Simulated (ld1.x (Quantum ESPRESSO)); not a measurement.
What one change does to a pseudopotential (Fm (Z = 100), TM)

- Element: Fm
- Generator: ld1.x (Quantum ESPRESSO) 7.5
- Type: norm-conserving Troullier–Martins (Kleinman–Bylander form)
- Functional: LDA (PZ)
- Relativity: scalar-relativistic
- Frozen core: [Xe] 4f14 5d10 6s2
- Valence charge: 20
- Reference configuration: 5f12 6p6 6d0 7s2 7p0
- Partial waves: 7s (bound): rc 2.30 bohr; 6p (bound): rc 1.65 bohr; 5f (bound): rc 1.40 bohr; 6d (bound, empty): rc 0.70 bohr
- Local potential: the d channel
- Core correction: Bessel-smoothed model core, default radius (core density twice the valence density)

All-electron outer shells of the reference configuration (LDA (PZ), scalar-relativistic, ld1.x):

```
shell  level (eV)  outermost node (bohr)  outermost maximum (bohr)
   5d     -136.50                   0.37                      0.68
   6s      -60.35                   0.66                      1.14
   6p      -25.13                   0.76                      1.39
   5f       -5.13                   0.37                      0.82
   7s       -4.26                   1.50                      3.14
   7p       -0.89                   1.99                      4.99
   6d       -0.67                   0.91                      2.42
```

Change: wave 6d (bound): rc 0.70 bohr becomes 6d (bound): rc 0.56 bohr.

Cutoffs: the cutoffs (Ry, on a coarse ladder) from which the occupation-weighted sum of valence levels, in a spherical-Bessel basis at the reference potential, stays within 10 and 1 mRy of its value at 400 Ry; they do not see the model core or the augmentation charge, which bear on the density cutoff. Errors are all-electron minus pseudo energies relative to the spin-unpolarised reference configuration.

Question: How do hardness, ghosts and transferability respond?

Answer: The potential gets neither clearly harder nor softer (160 Ry and 230 Ry → 160 Ry and 230 Ry); both files keep a bound ghost (d, p, s); the number of tests that count goes from 8 to 6; of the 6 tests that both files solve, the error grows in 2 and shrinks in 2 by more than 15 % and 0.3 meV (median size 23.3 → 26.9 meV); the range in which the p phases agree narrows (upper end 2.2 → 0.6).

| quantity | base | changed |
| --- | --- | --- |
| cutoff, loose | 160 Ry | 160 Ry |
| cutoff, tight | 230 Ry | 230 Ry |
| loose cutoff by channel (10 mRy a level) | s 10 Ry, p 50 Ry, f 140 Ry | s 10 Ry, p 55 Ry, f 140 Ry |
| bound ghosts | s, d (extra level of the local part), p | s, p, d (extra level of the local part) |
| tests counted (converged, no solver errors) | 8 of 9 | 6 of 9 |
| error for 5f12 6p6 6d0 7s1 7p0, meV [ΔE 7.01 eV] | -5.7 | -0.7 |
| error for 5f12 6p6 6d0 7s0 7p0, meV [ΔE 19.91 eV] | -24 | -24 |
| error for 5f11 6p6 6d0 7s0 7p0, meV [ΔE 47.34 eV] | -22 | +61 |
| error for 5f13 6p6 6d0 7s0 7p0, meV [ΔE 6.66 eV] | -170 | -128 |
| error for 5f12 6p6 6d0 7s2 7p0 (spin-polarised), meV [ΔE -0.51 eV] | +28 | +30 |
| error for 5f12 6p6 6d0 7s1 7p0 (spin-polarised), meV [ΔE 6.28 eV] | +15 | +22 |
| s: phases at 2.49 bohr within 0.05 rad from the reference energy up to (Ry; the scan ends near 5) | 0.4 | 0.0 |
| p: phases at 2.49 bohr within 0.05 rad from the reference energy up to (Ry; the scan ends near 5) | 2.2 | 0.6 |
| d: phases at 2.49 bohr within 0.05 rad from the reference energy up to (Ry; the scan ends near 5) | to the end of the scan | to the end of the scan |
| f: phases at 2.49 bohr within 0.05 rad from the reference energy up to (Ry; the scan ends near 5) | to the end of the scan | to the end of the scan |

Base: Tests not counted: 5f11 6p6 6d1 7s2 7p0 (solver errors, printed error -3.3 eV). These tests converged, but a pseudo level misses the all-electron one widely, so the file describes the atom poorly there or has found another state: 5f12 6p6 6d0 7s0 7p0: empty 7p by 3.0 eV (a node warning on the way). The 6d radius (0.70 bohr) lies inside the outermost node of the all-electron wave (0.91 bohr), which a nodeless pseudo-wave cannot match soundly. Changed file: The cutoffs count occupied waves only; the empty 6d level needs over 300 Ry at the loose tolerance. Tests not counted: 5f12 6p6 6d0 7s1 7p1 (solver errors, printed error +4.9 eV); 5f11 6p6 6d1 7s2 7p0 (solver errors, printed error -30.6 eV); 5f12 6p6 6d0 7s0 7p1 (solver errors, printed error -174 meV). The 6d radius (0.56 bohr) lies inside the outermost node of the all-electron wave (0.91 bohr), which a nodeless pseudo-wave cannot match soundly. A true bound ghost makes a file unfit for plane-wave use even where its test errors are small: the radial tests pick states by their node count and pass the ghost by. Where a test does run into it, the solver fails or the error is huge.

Time and hardware: of two timed runs behind this, the shorter took 2.9 s of wall time and the longer 3.3 s, on one thread (processor not recorded).
